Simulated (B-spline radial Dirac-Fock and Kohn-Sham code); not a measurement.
Total conversion coefficients of Bk against transition energy

Model: a Dirac-Hartree-Slater potential of the neutral atom with a Latter tail (no hole, which puts coefficients of high multipoles low close above an edge), finite nucleus with surface currents. Program: an atomic code on a B-spline grid. Subshells within 1 keV of threshold and pair formation are left out.

```csv
energy (keV),E1,E3,E4,E5,M4,M5
18.6,3.09,4.14e+06,8.08e+08,1.11e+11,5.86e+09,7.61e+11
18.9,2.96,3.74e+06,7.09e+08,9.57e+10,5.13e+09,6.52e+11
21.9,4.74,2.43e+06,2.29e+08,2.44e+10,2.76e+09,1.77e+11
26.4,4.58,1.09e+06,5.77e+07,4.42e+09,6.36e+08,3.29e+10
34,2.40,247000,9.47e+06,4.71e+08,8.98e+07,3.55e+09
50,0.885,26200,680000,1.87e+07,4.90e+06,1.33e+08
75.6,0.302,2470,45000,755000,244000,4.50e+06
92,0.182,821,12800,176000,61500,948000
100,0.146,517,7530,96200,34600,495000
108,0.120,338,4630,55300,20500,273000
118,0.0957,208,2660,29400,11300,139000
130,0.0748,123,1460,14900,5950,66700
145,0.227,68.3,747,6960,2950,29600
177,0.144,24.0,224,1790,867,7000
200,0.109,12.9,109,791,427,2990
251,0.0659,4.26,29.8,182,124,664
270,0.0562,3.03,19.9,115,85.4,420
365,0.0298,0.826,4.13,18.8,20.2,71.5
500,0.0160,0.259,0.969,3.44,5.24,14.0
589,0.0117,0.154,0.499,1.55,2.73,6.47
620,0.0107,0.132,0.410,1.23,2.25,5.14
1000,0.00458,0.0379,0.0859,0.186,0.414,0.735
1060,0.00415,0.0331,0.0729,0.153,0.342,0.593
1260,0.00310,0.0225,0.0460,0.0885,0.198,0.323
1530,0.00225,0.0149,0.0284,0.0506,0.111,0.170
2000,0.00145,0.00862,0.0153,0.0251,0.0517,0.0747
2090,0.00135,0.00789,0.0139,0.0225,0.0459,0.0657
```

Problem. How fast do they fall between 1530 and 2090 keV?

Solution. As powers of the energy: E1 E^-1.64, E3 E^-2.04, E4 E^-2.30, E5 E^-2.60, M4 E^-2.82, M5 E^-3.05. Within one type (E or M) the higher multipoles fall faster.

Values without a named source are computed, but for edge energies of neutral atoms, which are taken from tables.
